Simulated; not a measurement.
Consider the formal exchange of groups at the Si–C bond: trimethylsilanol + tert-butylamine → `C[Si](C)(N)O` + `CC(C)(C)C`.

Isolated molecules relaxed with PBE0-D4/def2-TZVP; ΔE leaves out vibrations. CCSD(T)/CBS is the MP2 limit (def2-TZVPP, def2-QZVPP) plus CCSD(T) − MP2 in def2-TZVPP, frozen cores. DFT in def2-TZVPP. One conformer a species, not always the lowest.

`C[Si](C)(C)O`:

```xyz
15

C     1.033    1.332   -0.547
Si   -0.176    0.122    0.211
C    -1.126   -0.738   -1.152
C     0.704   -1.112    1.291
O    -1.220    0.912    1.232
H     0.521    2.078   -1.161
H     1.752    0.816   -1.190
H     1.593    1.861    0.228
H    -1.670   -0.022   -1.775
H    -1.852   -1.442   -0.738
H    -0.451   -1.296   -1.808
H     1.425   -1.696    0.713
H    -0.007   -1.806    1.746
H     1.244   -0.608    2.096
H    -1.771    1.598    0.855
```

`CC(C)(C)N`:

```xyz
16

C    -0.323   -1.095   -0.990
C    -0.056   -0.066    0.100
C    -1.071    1.066    0.007
C     1.359    0.495   -0.053
N    -0.257   -0.730    1.390
H    -1.332   -1.500   -0.889
H     0.385   -1.926   -0.921
H    -0.220   -0.650   -1.982
H    -0.905    1.803    0.798
H    -2.085    0.676    0.114
H    -0.993    1.583   -0.952
H     1.571    1.228    0.731
H     1.496    0.988   -1.020
H     2.101   -0.306    0.023
H    -0.079   -0.078    2.147
H     0.409   -1.487    1.497
```

`C[Si](C)(N)O`:

Cartesian coordinates in Å:
```
C 0.700 0.518 -1.548
Si 0.003 0.263 0.159
C 0.413 -1.432 0.820
N -1.707 0.415 0.268
O 0.710 1.466 1.048
H 0.405 1.493 -1.945
H 1.793 0.485 -1.533
H 0.343 -0.251 -2.237
H -0.007 -2.221 0.190
H 1.496 -1.575 0.855
H 0.026 -1.569 1.834
H -2.291 -0.402 0.327
H -2.200 1.189 -0.147
H 0.316 1.623 1.908
```

`CC(C)(C)C`:

Cartesian coordinates in Å:
```
C 1.165 0.909 0.381
C 0.000 0.000 0.000
C -0.777 -0.385 1.256
C 0.537 -1.260 -0.672
C -0.925 0.736 -0.965
H 0.808 1.822 0.867
H 1.846 0.405 1.073
H 1.740 1.202 -0.502
H -1.619 -1.039 1.012
H -1.175 0.501 1.759
H -0.136 -0.915 1.967
H -0.278 -1.931 -0.958
H 1.204 -1.810 -0.002
H 1.100 -1.014 -1.577
H -1.771 0.107 -1.255
H -0.393 1.025 -1.876
H -1.325 1.646 -0.508
```

Question: Is it downhill or uphill in electronic energy at CCSD(T)/CBS, and by how much? (Best estimate.)

Answer: Computed: Downhill: ΔE = -20.9 kcal/mol.

Question: What do these levels give: PBE-D4, PBE, r2SCAN, CCSD(T)/def2-TZVPP, MP2/def2-QZVPP, SCS-MP2/def2-QZVPP? (Estimate.)

Answer: Computed: PBE-D4 -18.7, PBE -18.5, r2SCAN -20.0, CCSD(T)/def2-TZVPP -20.7, MP2/def2-QZVPP -21.9, SCS-MP2/def2-QZVPP -21.7 kcal/mol.

Largest T1 diagnostic among the species: 0.010.

From PBE to PBE0 (25 % exact exchange), in def2-TZVPP and without D4, ΔE moves by −0.9 kcal/mol.

Wall-clock times of runs on species here (14 to 17 atoms): PBE-D4/def2-TZVPP single point (4 runs), 2 to 15 s each on 2 to 4 threads, plus one NVIDIA H100 GPU for 2 of the runs; PBE0-D4/def2-TZVP relaxation (4 runs), 14 to 34 s each on 2 to 4 threads, plus one NVIDIA H100 GPU for 3 of the runs; CCSD(T)/def2-TZVPP single point (4 runs), 3.8 s to 10 min each on 2 to 4 threads, plus one NVIDIA H100 GPU for 3 of the runs; PBE0-D4/def2-TZVP vibrational analysis (2 runs), 2 to 5.1 min each on 2 to 4 threads, plus one NVIDIA H100 GPU for one of the runs. The processor was AMD EPYC 7R13 (where recorded). Some hosts and some GPUs were shared, so the times are rough. The program was a development build.
